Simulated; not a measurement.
Values are calculated unless marked as measured or tabulated.
Task: The mean radii <r> (bohr) of the occupied orbitals of an atom or ion are listed with their occupations. Level of theory: Dirac Kohn-Sham, exchange-only B88, spin-unpolarised, spherical densities, point nucleus (a radial shooting solver on a logarithmic mesh with Libxc functionals).

| orbital | occ. | <r> |
|---|---|---|
| 1s1/2 | 2 | 0.01138 |
| 2s1/2 | 2 | 0.04689 |
| 2p1/2 | 2 | 0.03730 |
| 2p3/2 | 4 | 0.04918 |
| 3s1/2 | 2 | 0.1231 |
| 3p1/2 | 2 | 0.1149 |
| 3p3/2 | 4 | 0.1361 |
| 3d3/2 | 4 | 0.1165 |
| 3d5/2 | 6 | 0.1225 |
| 4s1/2 | 2 | 0.2651 |
| 4p1/2 | 2 | 0.2619 |
| 4p3/2 | 4 | 0.3018 |
| 4d3/2 | 4 | 0.2947 |
| 4d5/2 | 6 | 0.3059 |
| 4f5/2 | 6 | 0.2873 |
| 4f7/2 | 8 | 0.2926 |
| 5s1/2 | 2 | 0.5349 |
| 5p1/2 | 2 | 0.5497 |
| 5p3/2 | 4 | 0.6330 |
| 5d3/2 | 4 | 0.6868 |
| 5d5/2 | 6 | 0.7148 |
| 6s1/2 | 2 | 1.174 |
| 6p1/2 | 2 | 1.302 |
| 6p3/2 | 4 | 1.589 |
| 5f5/2 | 6 | 0.9776 |
| 5f7/2 | 8 | 1.013 |
| 7s1/2 | 2 | 3.215 |

Name the element and its charge. Open shells, if any, fill j = l - 1/2 first.

Result: Z = 103, lawrencium, charge +1: Lr+ in [Rn] 5f14 7s2. The 1s radius gives Z: for a bare nucleus <r> = (2 gamma + 1)/(2Z) with gamma = sqrt(1 - (Z/c)^2), 0.01126 bohr for Z = 103, and screening makes it slightly larger (0.01138 here). The occupations add up to 102, and the charge is Z minus that.

Time and hardware: the run behind this needed 0.21 s of wall time on one thread of AMD EPYC 7R43. The host was shared with other jobs, which can slow a run.
